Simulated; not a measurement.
All-electron atom: Cn I in [Hg] 5f14 6p5 6d10 7s2 7d1 (a chosen configuration; the ground configuration is not known). All-electron calculation, scalar-relativistic Kohn-Sham, LDA (Slater exchange, VWN5 correlation), spin-unpolarised, spherical densities, point nucleus. Program: a radial shooting solver on a logarithmic mesh with Libxc functionals.

Normalised radial functions P(r) = r R(r), r in bohr:

r	5d	6s	5f
0.001661	0.0003	0.1864	0.0000
0.001997	0.0005	0.1946	0.0000
0.002419	0.0008	0.2004	0.0000
0.002908	0.0013	0.2020	0.0000
0.003524	0.0022	0.1979	0.0000
0.004236	0.0035	0.1870	0.0000
0.005091	0.0055	0.1673	0.0001
0.006169	0.0089	0.1358	0.0001
0.007415	0.0141	0.0935	0.0002
0.008985	0.0225	0.0366	0.0004
0.0108	0.0350	-0.0291	0.0008
0.01298	0.0537	-0.1021	0.0015
0.01573	0.0829	-0.1787	0.0029
0.01891	0.1232	-0.2413	0.0054
0.02291	0.1820	-0.2797	0.0101
0.02754	0.2571	-0.2741	0.0183
0.0331	0.3504	-0.2133	0.0323
0.04011	0.4618	-0.0867	0.0571
0.04821	0.5671	0.0808	0.0955
0.05841	0.6473	0.2616	0.1574
0.07021	0.6568	0.3778	0.2430
0.08508	0.5512	0.3678	0.3621
0.1023	0.3101	0.1958	0.4983
0.1229	-0.0565	-0.1008	0.6364
0.1489	-0.4930	-0.4120	0.7425
0.179	-0.8213	-0.5352	0.7555
0.2169	-0.8962	-0.3482	0.6223
0.2607	-0.6080	0.0931	0.3280
0.3134	-0.0044	0.5606	-0.1055
0.3798	0.7535	0.7479	-0.6180
0.4565	1.3249	0.4602	-1.0423
0.5531	1.5438	-0.2118	-1.2956
0.6648	1.3776	-0.8785	-1.3099
0.8056	0.9756	-1.2616	-1.1238
0.9683	0.5698	-1.2274	-0.8414
1.164	0.2703	-0.9220	-0.5501
1.41	0.0977	-0.5360	-0.3047
1.695	0.0285	-0.2532	-0.1492
2.054	0.0058	-0.0900	-0.0598
2.469	0.0009	-0.0255	-0.0208
2.968	0.0001	-0.0054	-0.0059
3.596	0.0000	-0.0007	-0.0012
4.322	0.0000	-0.0001	-0.0002
5.237	0.0000	0.0000	0.0000
6.295	0.0000	0.0000	0.0000
7.567	0.0000	0.0000	0.0000
9.169	0.0000	0.0000	0.0000
11.02	0.0000	0.0000	0.0000
13.35	0.0000	0.0000	0.0000
16.05	0.0000	0.0000	0.0000
19.45	0.0000	0.0000	0.0000
23.38	0.0000	0.0000	0.0000
28.1	0.0000	0.0000	0.0000
34.05	0.0000	0.0000	0.0000
40.93	0.0000	0.0000	0.0000
49.59	0.0000	0.0000	0.0000
59.61	0.0000	0.0000	0.0000

5d: eigenvalue -282.48 eV, 2 radial nodes at r = 0.120, 0.314 bohr, <r> = 0.592 bohr, 90 % of the charge inside 0.852 bohr. 6s: eigenvalue -148.42 eV, 5 radial nodes at r = 0.00999, 0.0443, 0.116, 0.252, 0.524 bohr, <r> = 0.919 bohr, 90 % of the charge inside 1.29 bohr. 5f: eigenvalue -83.386 eV, 1 radial node at r = 0.301 bohr, <r> = 0.708 bohr, 90 % of the charge inside 1.07 bohr.

Timing: the calculation behind this needed 0.31 s (wall time) on one thread (processor not recorded).
